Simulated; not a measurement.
The inner images of a band of C2H2SSe (6 atoms, charge 0, multiplicity 1) are given out of order.

All numbers below come from RKS r2SCANh-D4/def2-SVP.

First end point:

```xyz
6
Properties=species:S:1:pos:R:3
S -0.375 -2.253 0.376
C -0.357 -0.703 -0.009
C 0.400 0.534 0.045
Se -1.374 0.663 -0.851
H 1.268 0.642 -0.614
H 0.480 1.053 1.007
```

Last end point:

```xyz
6
Properties=species:S:1:pos:R:3
S -0.456 -2.552 0.532
C -0.226 -1.012 0.508
C -0.037 0.289 0.465
Se -0.448 1.161 -1.186
H 0.933 1.184 -1.704
H 0.276 0.867 1.338
```

Put them in order from the first end to the last, with their energies above the first end.
A.
```xyz
6
Properties=species:S:1:pos:R:3
S -0.403 -2.488 0.424
C -0.185 -0.945 0.422
C -0.039 0.354 0.383
Se -0.594 1.252 -1.268
H 0.809 0.798 -1.140
H 0.455 0.966 1.133
```
B.
```xyz
6
Properties=species:S:1:pos:R:3
S -0.331 -2.326 0.420
C -0.231 -0.798 0.114
C 0.299 0.507 0.085
Se -1.267 0.938 -1.029
H 1.078 0.585 -0.665
H 0.495 1.030 1.030
```
C.
```xyz
6
Properties=species:S:1:pos:R:3
S -0.395 -2.513 0.418
C -0.228 -0.964 0.473
C -0.111 0.342 0.473
Se -0.510 1.200 -1.194
H 0.901 0.940 -1.459
H 0.385 0.932 1.243
```
D.
```xyz
6
Properties=species:S:1:pos:R:3
S -0.363 -2.394 0.440
C -0.101 -0.887 0.282
C 0.196 0.450 0.135
Se -1.074 1.181 -1.231
H 0.915 0.565 -0.707
H 0.471 1.021 1.033
```
E.
```xyz
6
Properties=species:S:1:pos:R:3
S -0.398 -2.453 0.456
C -0.140 -0.928 0.380
C 0.108 0.376 0.238
Se -0.734 1.297 -1.335
H 0.736 0.659 -0.857
H 0.470 0.986 1.071
```

B (+17.6 kcal/mol), D (+34.8 kcal/mol), E (+38.9 kcal/mol), A (+26.3 kcal/mol), C (+9.8 kcal/mol).

Time of the run: 4.3 min on 2 threads of Arm Neoverse V2, with other jobs on the host, peak memory 0.21 GiB.
